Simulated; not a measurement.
Problem. Isoelectronic series with 10 electrons, all held in the configuration [Ne], which need not be the ground one along the series. Calculated with a radial shooting solver on a logarithmic mesh with Libxc functionals: Dirac Kohn-Sham, LDA (Slater exchange, Perdew-Wang correlation), spin-unpolarised, spherical densities, finite nucleus; Fermi nuclear charge, rms radius of each element as measured or else 0.836 A^(1/3) + 0.57 fm. Total energies (hartree) and mean radii <r> (bohr) (* marks an orbital that is empty in some or all of the ions):

| ion | E (hartree) | 3p1/2* | 3s1/2* | 2p3/2 | 2p1/2 |
|---|---|---|---|---|---|
| Tm59+ | -9479.9342 | 0.1855 | 0.1979 | 0.07580 | 0.06877 |
| Hf62+ | -10413.3414 | 0.1756 | 0.1876 | 0.07229 | 0.06492 |
| Re65+ | -11401.1501 | 0.1665 | 0.1781 | 0.06907 | 0.06136 |
| Pt68+ | -12445.6599 | 0.1581 | 0.1693 | 0.06610 | 0.05805 |
| Tl71+ | -13549.5799 | 0.1502 | 0.1611 | 0.06337 | 0.05495 |
| Po74+ | -14715.8483 | 0.1429 | 0.1535 | 0.06083 | 0.05204 |
| Fr77+ | -15947.7921 | 0.1361 | 0.1463 | 0.05847 | 0.04930 |
| Th80+ | -17249.4702 | 0.1297 | 0.1396 | 0.05627 | 0.04671 |
| Np83+ | -18625.8169 | 0.1236 | 0.1333 | 0.05421 | 0.04425 |
| Cm86+ | -20080.9694 | 0.1179 | 0.1273 | 0.05228 | 0.04190 |
| Es89+ | -21621.4787 | 0.1124 | 0.1216 | 0.05047 | 0.03966 |
| No92+ | -23253.8801 | 0.1072 | 0.1162 | 0.04876 | 0.03750 |
| Db95+ | -24986.0396 | 0.1023 | 0.1111 | 0.04716 | 0.03542 |
| Rg101+ | -28789.6476 | 0.09283 | 0.1013 | 0.04420 | 0.03144 |
| Fl104+ | -30884.9567 | 0.08835 | 0.09674 | 0.04283 | 0.02953 |

Estimate the row of Hs98+.

Solution. E (hartree) -26828.4347; 3p1/2* 0.09746; 3s1/2* 0.1061; 2p3/2 0.04564; 2p1/2 0.03340.

Run times: 16 timed runs behind this needed 0.05 to 0.06 s of wall time each (median 0.06 s), on one thread (processor not recorded).
